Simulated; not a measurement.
Consider the cleavage of the Si–Si bond: `F[SiH2]O[SiH2][SiH3]` + `C#C[SiH2]S` → `C#C[SiH2]S[SiH3]` + `F[SiH2]O[SiH3]`.

Computed with an electronic-structure code on PBE0-D4/def2-TZVP structures; ΔE is electronic, products minus reactants. CCSD(T)/CBS adds triple-zeta CCSD(T) − MP2 to the extrapolated MP2 energy (def2 sets, frozen cores). One conformer a species, not always the lowest.

| species | MP2/CBS(def2) energy (Eh) |
| --- | --- |
| `F[SiH2]O[SiH2][SiH3]` | -1046.47408 |
| `C#C[SiH2]S` | -765.25962 |
| `C#C[SiH2]S[SiH3]` | -1055.54324 |
| `F[SiH2]O[SiH3]` | -756.22257 |

Task: Work out ΔE.

Result: ΔE = (-1055.54324) + (-756.22257) − (-1046.47408) − (-765.25962) = -0.03211 Eh = -20.1 kcal/mol. CCSD(T)/CBS gives -17.1 kcal/mol.

Largest T1 diagnostic among the species: 0.012.

The D4 term adds −0.9 kcal/mol with B3LYP and −0.5 kcal/mol with PBE0; it sums over pairs of atoms, weighted by their polarisabilities, and B3LYP, whose exchange is more repulsive, gets the larger term. From PBE to PBE0 (25 % exact exchange), in def2-TZVPP and without D4, ΔE moves by −1.3 kcal/mol.

B3LYP here is the variant with VWN-RPA as its local correlation; programs differ in this.

Wall-clock times of runs on species here (8 to 12 atoms): PBE0-D4/def2-TZVPP single point (4 runs), 2.2 to 3.8 s each on 2 to 4 threads; PBE0-D4/def2-TZVP vibrational analysis (2 runs), 2 to 2.1 min each on 2 threads. They ran on various Arm Neoverse and Intel Xeon processors (where recorded). Some hosts were shared, so the times are rough. The program was a development build.
